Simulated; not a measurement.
Input (wB97X-V/def2-TZVP):

Input:
```yaml
crystal:
  periodic: [false, false, false]
  atoms:
    - {symbol: Lu, position_ang: [-0.00000000, -0.00000000, -0.21590825]}
    - {symbol: F, position_ang: [0.00000000, 0.00000000, 1.70327618]}
basis:
  gaussian:
    orbitals: def2-TZVP
hamiltonian:
  xc: {name: wB97X-V}
relax: {f_tol: 0.003, max_steps: 100}
```

Output:

```
Functional definition: wB97X-V
integrals: 0.09 GiB planned
990 factors; their error is unknown
integrals: 0.12 GiB planned
134 factors; integrals over basis functions are off by at most 2.5e-5 eV
mean field: 0.66 GiB planned
mean field evaluation 1: about -36353.4674 eV, gradient 4.8e1 eV
mean field evaluation 2: about -36347.9550 eV, gradient 9.3e1 eV
mean field evaluation 4: about -36357.1160 eV, gradient 4.4e0 eV
mean field evaluation 8: about -36357.2174 eV, gradient 2.0e-1 eV
mean field evaluation 16: about -36357.2174 eV, gradient 5.4e-5 eV
mean field -36357.21738337 eV, -1336.1030950317 hartree, gradient 5.4e-5 eV, S^2 0.000000; 0 other end points of the search recorded, 0 dependent functions left out
the calculation of the forces begins
reference -36357.21738161 eV, -1336.1030949670 hartree; 26, 26 occupied and 101, 101 virtual orbitals, 990 factors
relax step   1: F+E_penalty+E_count = -36357.21738337 eV  Δ(F+E_penalty+E_count) = +0.000e0 eV  max|allowed force component| = 2.808e-2 eV/Å  Δτ_max = 0.0000 Å  (33 SCF iters, accepted)
these checks for a lower state are left out or cut short: starts, cluster_reference, orbital_swaps, neighbouring_geometries, increment
integrals: 0.09 GiB planned
990 factors; their error is unknown
integrals: 0.12 GiB planned
134 factors; integrals over basis functions are off by at most 2.5e-5 eV
mean field: 0.66 GiB planned
mean field -36357.21739978 eV, -1336.1030956350 hartree, gradient 1.7e-5 eV, S^2 0.000000; 0 other end points of the search recorded, 0 dependent functions left out
the calculation of the forces begins
reference -36357.21739802 eV, -1336.1030955703 hartree; 26, 26 occupied and 101, 101 virtual orbitals, 990 factors
relax step   2: F+E_penalty+E_count = -36357.21739978 eV  Δ(F+E_penalty+E_count) = -1.642e-5 eV  max|allowed force component| = 4.678e-3 eV/Å  Δτ_max = 0.0005 Å  (38 SCF iters, accepted)
these checks for a lower state are left out or cut short: starts, cluster_reference, orbital_swaps, neighbouring_geometries, increment
integrals: 0.09 GiB planned
990 factors; their error is unknown
integrals: 0.12 GiB planned
134 factors; integrals over basis functions are off by at most 2.5e-5 eV
mean field: 0.66 GiB planned
mean field evaluation 32: about -36357.2174 eV, gradient 1.7e-5 eV
mean field -36357.21740025 eV, -1336.1030956521 hartree, gradient 1.7e-5 eV, S^2 0.000000; 0 other end points of the search recorded, 0 dependent functions left out
the calculation of the forces begins
reference -36357.21739849 eV, -1336.1030955875 hartree; 26, 26 occupied and 101, 101 virtual orbitals, 990 factors
relax step   3: F+E_penalty+E_count = -36357.21740025 eV  Δ(F+E_penalty+E_count) = -4.670e-7 eV  max|allowed force component| = 4.679e-6 eV/Å  Δτ_max = 0.0001 Å  (38 SCF iters, accepted)
integrals: 0.09 GiB planned
990 factors; their error is unknown
integrals: 0.12 GiB planned
134 factors; integrals over basis functions are off by at most 2.5e-5 eV
mean field: 0.66 GiB planned
mean field -36357.21740025 eV, -1336.1030956521 hartree, gradient 1.7e-5 eV, S^2 0.000000; 1 other end points of the search recorded, 0 dependent functions left out
the calculation of the forces begins
reference -36357.21739849 eV, -1336.1030955875 hartree; 26, 26 occupied and 101, 101 virtual orbitals, 990 factors
Total energy: -36357.21739849 eV, -1336.1030955875 hartree
Atom 0 at     0.000000    -0.000000    -0.215307 Å, force     0.000000    -0.000000    -0.000005 eV/Å
Atom 1 at    -0.000000     0.000000     1.702675 Å, force    -0.000000    -0.000000     0.000005 eV/Å
Dipole moment:    -0.000000    -0.000000    -0.450178 e Å
```
